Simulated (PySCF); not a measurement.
C2H7AlS, SMILES [CH3][AlH][S]C. Atoms are numbered in the order given.

```xyz
11

Al    -0.5678     0.5801     0.6267
H     -2.0566     0.0282     0.8501
C      0.1671     2.2042     1.4412
H      0.1231     2.1444     2.5498
H     -0.4275     3.0960     1.1482
H      1.2213     2.3874     1.1511
S      0.7203    -0.6013    -0.7017
C     -0.3743    -1.9929    -1.2144
H     -1.3789    -1.9200    -0.7546
H      0.0958    -2.9471    -0.9092
H     -0.4777    -1.9781    -2.3160
```

The structure is a stationary point at PBE-D3(BJ)/def2-SVP. The structure was generated by enumeration; whether it is a known compound was not checked. One conformer was computed; it need not be the lowest.

Level of theory: PBE/def2-TZVP run with PySCF.

ESP charges are fitted to the potential on shells at 1.4 to 2.0 van der Waals radii. Atomic charges (e):

| atom | IAO | ESP fit | meta-Löwdin |
|---|---|---|---|
| Al1 | 0.72 | 0.73 | 0.56 |
| H2 | -0.19 | -0.24 | [?] |
| C3 | -0.80 | -0.79 | [?] |
| H4 | 0.16 | 0.18 | 0.13 |
| H5 | 0.16 | 0.18 | 0.13 |
| H6 | 0.16 | 0.19 | 0.13 |
| S7 | -0.20 | -0.32 | -0.19 |
| C8 | -0.49 | -0.35 | [?] |
| H9 | 0.16 | 0.10 | 0.13 |
| H10 | 0.16 | 0.16 | 0.13 |
| H11 | 0.16 | 0.16 | 0.13 |

Task: Complete the blanks. (Estimate from the structure and the level; the computed values follow.)

Result: 
- H2, meta-Löwdin: -0.14
- C3, meta-Löwdin: -0.64
- C8, meta-Löwdin: -0.38
